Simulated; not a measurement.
All-electron atom: Pu III in [Rn] 5f6. Calculated with a radial shooting solver on a logarithmic mesh with Libxc functionals: Dirac Kohn-Sham, LB94 model potential, spin-unpolarised, spherical densities, finite nucleus; open shells fill j = l - 1/2 first; Fermi nuclear charge, rms radius 5.8948 fm.

Unscreened Slater integrals over Kohn-Sham orbitals (hartree). Large and small components are both included. Empty in this configuration: 5f7/2.

integral           value
F0(5f5/2,5f5/2)  0.68057
F2(5f5/2,5f5/2)  0.33043
F4(5f5/2,5f5/2)  0.21302
F0(5f5/2,6p3/2)  0.54842
F2(5f5/2,6p3/2)  0.24185
G2(5f5/2,6p3/2)  0.16516
G4(5f5/2,6p3/2)  0.12012
F0(5f5/2,6p1/2)  0.60738
G2(5f5/2,6p1/2)  0.21968
F0(5f5/2,6s1/2)  0.65040
G3(5f5/2,6s1/2)  0.21038
F0(5f5/2,5f7/2)  0.66963
F2(5f5/2,5f7/2)  0.32434
F4(5f5/2,5f7/2)  0.20883
G2(5f5/2,5f7/2)  0.32395
G4(5f5/2,5f7/2)  0.20864
G6(5f5/2,5f7/2)  0.15212
F0(6p3/2,6p3/2)  0.48979
F2(6p3/2,6p3/2)  0.26716
F0(6p3/2,6p1/2)  0.52333
G2(6p3/2,6p1/2)  0.26606
F0(6p3/2,6s1/2)  0.54500
G1(6p3/2,6s1/2)  0.31540
F0(6p3/2,5f7/2)  0.54308
F2(6p3/2,5f7/2)  0.24302
G2(6p3/2,5f7/2)  0.17078
G4(6p3/2,5f7/2)  0.12344
F0(6p1/2,6p1/2)  0.56841
F0(6p1/2,6s1/2)  0.59876
G1(6p1/2,6s1/2)  0.40972
F0(6p1/2,5f7/2)  0.60013
G4(6p1/2,5f7/2)  0.15871
F0(6s1/2,6s1/2)  0.63596
F0(6s1/2,5f7/2)  0.64155
G3(6s1/2,5f7/2)  0.21123
F0(5f7/2,5f7/2)  0.65915
F2(5f7/2,5f7/2)  0.31878
F4(5f7/2,5f7/2)  0.20505
F6(5f7/2,5f7/2)  0.14943

Timing: the run behind this needed 0.22 s on one thread (processor not recorded).
